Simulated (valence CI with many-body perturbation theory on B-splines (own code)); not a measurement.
## E1 line list for Mc CIII

Computed by configuration interaction combined with many-body perturbation theory (CI+MBPT): three valence electrons over a frozen Dirac-Fock core [Ne], radial functions for each j: 11 s, 11 p, 9 d, 7 f, 5 g, 2 h, 1 i, with the one-electron correlation potential Σ1 (screened to all orders), the two-electron term Σ2, the three-electron term Σ3, Breit, model QED; selected single and double excitations, second order for the rest (own B-spline code, finite nucleus).

The last digits are not significant, and no measured levels were compared; by estimate large intervals hold to a few tenths of a per cent, small ones and those within an open d or f shell to about a per cent. The start configuration was taken from a lighter ion of the sequence.

Lines 101 to 150 of 239 in falling wavelength, among levels below 73391 × 10³ cm⁻¹, chosen from the strongest by gf and those to the six lowest levels. Wavelengths and rates use the calculated energies. Electric multipoles are in the length gauge, E1 and E2 with the static RPA response of the core. Weak lines are less certain than strong ones. Lines between different terms over intervals too small for the method are left out, as are lines whose strength nearly cancels.

Levels are named by their leading jj configuration (3d3/2^4 stands for four electrons in 3d with j = 3/2), which in mixed levels can hold well under half, so a name can repeat and another be missing. Letters in brackets count levels of one name in rising energy.

| λ vac (Å) | Upper | Lower | A (s⁻¹) | S (a.u.) with core polarisation | S without |
| --- | --- | --- | --- | --- | --- |
| 3.222 | (3p1/2 3d3/2^2) J=5/2 | (3p1/2^2 3d3/2) J=3/2 | 5.00e+13 | 4.95e-03 | 5.01e-03 |
| 3.219 | (3p1/2 3p3/2 3d5/2) J=7/2 [b] | (3s 3p1/2 3d5/2) J=5/2 [b] | 7.00e+12 | 9.22e-04 | 9.29e-04 |
| 3.218 | (3p1/2 3p3/2^2) J=3/2 | (3s 3p1/2 3p3/2) J=3/2 [b] | 2.35e+13 | 1.54e-03 | 1.56e-03 |
| 3.215 | (3p1/2 3p3/2 3d5/2) J=5/2 [a] | (3s 3p1/2 3d5/2) J=7/2 | 1.61e+13 | 1.59e-03 | 1.60e-03 |
| 3.215 | (3s 3p3/2 3d3/2) J=3/2 [b] | (3s^2 3d3/2) J=3/2 | 9.11e+13 | 5.97e-03 | 6.03e-03 |
| 3.214 | (3p1/2 3p3/2 3d5/2) J=5/2 [b] | (3s 3p1/2 3d5/2) J=3/2 | 4.16e+13 | 4.09e-03 | 4.13e-03 |
| 3.214 | (3p1/2 3p3/2 3d3/2) J=3/2 [a] | (3s 3p1/2 3d3/2) J=5/2 | 4.82e+13 | 3.16e-03 | 3.19e-03 |
| 3.211 | (3p1/2 3p3/2 3d5/2) J=5/2 [b] | (3s 3p1/2 3d5/2) J=5/2 [b] | 1.83e+13 | 1.79e-03 | 1.81e-03 |
| 3.210 | (3p1/2 3p3/2 3d5/2) J=7/2 [a] | (3s 3p1/2 3d5/2) J=5/2 [a] | 1.27e+14 | 1.66e-02 | 1.67e-02 |
| 3.209 | (3p1/2 3p3/2^2) J=5/2 | (3s 3p1/2 3p3/2) J=5/2 | 1.48e+13 | 1.45e-03 | 1.46e-03 |
| 3.209 | (3s 3p3/2 3d5/2) J=7/2 [b] | (3s^2 3d5/2) J=5/2 | 2.57e+14 | 3.36e-02 | 3.39e-02 |
| 3.209 | (3s 3p1/2 3p3/2) J=3/2 [b] | (3s^2 3p1/2) J=1/2 | 4.65e+13 | 3.04e-03 | 3.06e-03 |
| 3.207 | (3p1/2 3p3/2 3d3/2) J=1/2 [a] | (3p1/2^2 3p3/2) J=3/2 | 2.71e+13 | 8.82e-04 | 8.91e-04 |
| 3.206 | (3p1/2 3p3/2 3d3/2) J=1/2 [b] | (3s 3p1/2 3d3/2) J=1/2 | 4.57e+13 | 1.49e-03 | 1.50e-03 |
| 3.202 | (3p1/2 3p3/2 3d3/2) J=7/2 | (3s 3p1/2 3d3/2) J=5/2 | 1.92e+14 | 2.49e-02 | 2.51e-02 |
| 3.202 | (3p1/2^2 3p3/2) J=3/2 | (3s 3p1/2^2) J=1/2 | 2.69e+13 | 1.74e-03 | 1.76e-03 |
| 3.202 | (3p1/2 3p3/2 3d5/2) J=7/2 [b] | (3s 3p1/2 3d5/2) J=7/2 | 6.95e+12 | 9.00e-04 | 9.07e-04 |
| 3.201 | (3s 3p3/2 3d3/2) J=5/2 [b] | (3s^2 3d3/2) J=3/2 | 4.54e+14 | 4.41e-02 | 4.46e-02 |
| 3.201 | (3p1/2 3p3/2 3d5/2) J=1/2 | (3s 3p1/2 3d5/2) J=3/2 | 4.17e+13 | 1.35e-03 | 1.36e-03 |
| 3.197 | (3s 3p3/2 3d3/2) J=1/2 [a] | (3s 3p1/2 3p3/2) J=3/2 [b] | 4.21e+13 | 1.36e-03 | 1.37e-03 |
| 3.196 | (3p1/2 3p3/2 3d3/2) J=5/2 [a] | (3s 3p1/2 3d3/2) J=3/2 [a] | 7.01e+13 | 6.78e-03 | 6.85e-03 |
| 3.195 | (3p1/2 3p3/2^2) J=3/2 | (3s 3p1/2 3p3/2) J=5/2 | 4.24e+13 | 2.73e-03 | 2.76e-03 |
| 3.194 | (3p1/2 3p3/2 3d5/2) J=5/2 [b] | (3s 3p1/2 3d5/2) J=7/2 | 3.04e+13 | 2.93e-03 | 2.96e-03 |
| 3.194 | (3p1/2 3p3/2 3d5/2) J=3/2 [a] | (3s 3p1/2 3d5/2) J=5/2 [a] | 3.43e+13 | 2.20e-03 | 2.23e-03 |
| 3.194 | (3s 3p3/2 3d3/2) J=3/2 [a] | (3s 3p1/2 3p3/2) J=3/2 [b] | 1.24e+13 | 7.96e-04 | 8.04e-04 |
| 3.194 | (3s 3d3/2 3d5/2) J=5/2 [a] | (3s 3p1/2 3d5/2) J=3/2 | 9.03e+12 | 8.71e-04 | 8.82e-04 |
| 3.190 | (3p1/2 3p3/2 3d5/2) J=3/2 [b] | (3s 3p1/2 3d5/2) J=5/2 [b] | 1.00e+14 | 6.41e-03 | 6.47e-03 |
| 3.189 | (3s 3p3/2 3d3/2) J=1/2 [b] | (3s 3p1/2 3p3/2) J=3/2 [b] | 1.69e+14 | 5.42e-03 | 5.48e-03 |
| 3.188 | (3s 3p1/2 3p3/2) J=1/2 | (3s^2 3p1/2) J=1/2 | 2.75e+14 | 8.81e-03 | 8.90e-03 |
| 3.187 | (3s 3p3/2 3d3/2) J=1/2 [c] | (3s^2 3d3/2) J=3/2 | 3.39e+14 | 1.08e-02 | 1.10e-02 |
| 3.186 | (3s 3p3/2^2) J=1/2 | (3s^2 3p3/2) J=3/2 | 2.02e+14 | 6.46e-03 | 6.53e-03 |
| 3.183 | (3s 3p3/2 3d5/2) J=3/2 [b] | (3s^2 3d5/2) J=5/2 | 2.53e+14 | 1.61e-02 | 1.63e-02 |
| 3.183 | (3p1/2 3p3/2 3d3/2) J=3/2 [a] | (3s 3p1/2 3d3/2) J=3/2 [a] | 1.06e+14 | 6.75e-03 | 6.82e-03 |
| 3.182 | (3p1/2 3p3/2^2) J=5/2 | (3s 3p1/2 3p3/2) J=3/2 [a] | 2.35e+13 | 2.24e-03 | 2.27e-03 |
| 3.181 | (3s 3p3/2 3d3/2) J=5/2 [a] | (3s 3p1/2 3p3/2) J=3/2 [b] | 5.58e+13 | 5.31e-03 | 5.36e-03 |
| 3.180 | (3s 3p3/2 3d5/2) J=5/2 [b] | (3s^2 3d5/2) J=5/2 | 2.36e+14 | 2.25e-02 | 2.27e-02 |
| 3.179 | (3s 3d3/2^2) J=3/2 | (3s 3p1/2 3d3/2) J=1/2 | 2.30e+14 | 1.46e-02 | 1.48e-02 |
| 3.179 | (3p1/2 3p3/2 3d5/2) J=7/2 [b] | (3s 3p1/2 3d5/2) J=5/2 [a] | 5.64e+13 | 7.15e-03 | 7.23e-03 |
| 3.177 | (3p1/2 3p3/2 3d3/2) J=1/2 [a] | (3s 3p1/2 3d3/2) J=3/2 [a] | 1.80e+14 | 5.69e-03 | 5.75e-03 |
| 3.177 | (3s 3p3/2^2) J=3/2 | (3s^2 3p3/2) J=3/2 | 4.10e+14 | 2.60e-02 | 2.62e-02 |
| 3.177 | (3s 3d3/2^2) J=5/2 | (3s 3p1/2 3d3/2) J=3/2 [b] | 3.78e+14 | 3.58e-02 | 3.62e-02 |
| 3.174 | (3s 3d3/2 3d5/2) J=5/2 [a] | (3s 3p1/2 3d5/2) J=7/2 | 2.39e+13 | 2.26e-03 | 2.29e-03 |
| 3.171 | (3s 3p3/2 3d3/2) J=3/2 [a] | (3s 3p1/2 3p3/2) J=5/2 | 9.98e+12 | 6.28e-04 | 6.36e-04 |
| 3.171 | (3p1/2 3p3/2 3d5/2) J=5/2 [b] | (3s 3p1/2 3d5/2) J=5/2 [a] | 6.65e+13 | 6.28e-03 | 6.34e-03 |
| 3.168 | (3p1/2 3p3/2^2) J=3/2 | (3s 3p1/2 3p3/2) J=3/2 [a] | 6.98e+13 | 4.38e-03 | 4.43e-03 |
| 3.167 | (3p1/2 3p3/2 3d3/2) J=3/2 [b] | (3p1/2^2 3p3/2) J=3/2 | 1.05e+14 | 6.58e-03 | 6.65e-03 |
| 3.166 | (3p1/2 3p3/2 3d3/2) J=5/2 [b] | (3s 3p1/2 3d3/2) J=5/2 | 7.57e+13 | 7.12e-03 | 7.20e-03 |
| 3.165 | (3s 3d3/2 3d5/2) J=7/2 [a] | (3s 3p1/2 3d5/2) J=7/2 | 1.49e+14 | 1.87e-02 | 1.89e-02 |
| 3.165 | (3p1/2 3p3/2 3d3/2) J=5/2 [b] | (3p1/2^2 3p3/2) J=3/2 | 8.13e+13 | 7.63e-03 | 7.72e-03 |
| 3.163 | (3s 3p3/2 3d3/2) J=7/2 | (3s 3p1/2 3p3/2) J=5/2 | 1.58e+14 | 1.98e-02 | 2.00e-02 |

The calculation behind this took 91 s of wall time on one thread of Arm Neoverse V2. The host was shared, so the time is rough.
